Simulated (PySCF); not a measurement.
C$_{3}$H$_{6}$NO, charge -1, singlet, geometry from GFN2-xTB (a state made from the parent by changing its charge) (in this run its highest filled SCF level lies above zero, so its values depend strongly on the basis, on diffuse functions most of all). Base run: PBE/3-21G (PySCF).

Geometry (Å):
```xyz
11

C      1.6868     0.2131     0.6592
N      0.8660     0.1783    -0.5091
C     -0.4138    -0.0325    -0.4053
C     -1.0554    -0.2490     1.0107
O     -1.1963    -0.0773    -1.3767
H      2.7197     0.4026     0.3382
H      1.4179     1.0134     1.3773
H      1.6941    -0.7336     1.2353
H     -2.1264    -0.4090     0.8951
H     -0.8892     0.6252     1.6431
H     -0.6135    -1.1184     1.5014
```
Charge -1, spin multiplicity 1.
All else is at PySCF's defaults.
Base energy -246.21091 Eh.

Each row names what was changed in the base input (with any setting that the change needs).

```json
[
 {"change": "base", "ΔE vs base (mEh)": "0.000", "grid points": "129192", "electrons on the grid": "40.00002"},
 {"change": "grids.prune = off", "ΔE vs base (mEh)": "0.000", "grid points": "203856", "electrons on the grid": "40.00002"},
 {"change": "grids.atom_grid = (30, 110)", "ΔE vs base (mEh)": "0.467", "grid points": "27072", "electrons on the grid": "39.99941"},
 {"change": "grids.atom_grid = (150, 974)", "ΔE vs base (mEh)": "0.009", "grid points": "886984", "electrons on the grid": "40.00000"},
 {"change": "grids.level = 4", "ΔE vs base (mEh)": "0.008", "grid points": "236208", "electrons on the grid": "40.00000"},
 {"change": "grids.level = 1", "ΔE vs base (mEh)": "0.003", "grid points": "40672", "electrons on the grid": "39.99988"},
 {"change": "grids.level = 0", "ΔE vs base (mEh)": "23.500", "grid points": "9128", "electrons on the grid": "39.99913"},
 {"change": "grids.atom_grid = (99, 590)", "ΔE vs base (mEh)": "0.008", "grid points": "355040", "electrons on the grid": "40.00000"},
 {"change": "grids.level = 5", "ΔE vs base (mEh)": "0.010", "grid points": "355272", "electrons on the grid": "40.00000"},
 {"change": "grids.atom_grid = (50, 194)", "ΔE vs base (mEh)": "0.025", "grid points": "72392", "electrons on the grid": "39.99997"},
 {"change": "grids.atom_grid = (75, 302)", "ΔE vs base (mEh)": "0.000", "grid points": "159368", "electrons on the grid": "40.00002"}
]
```
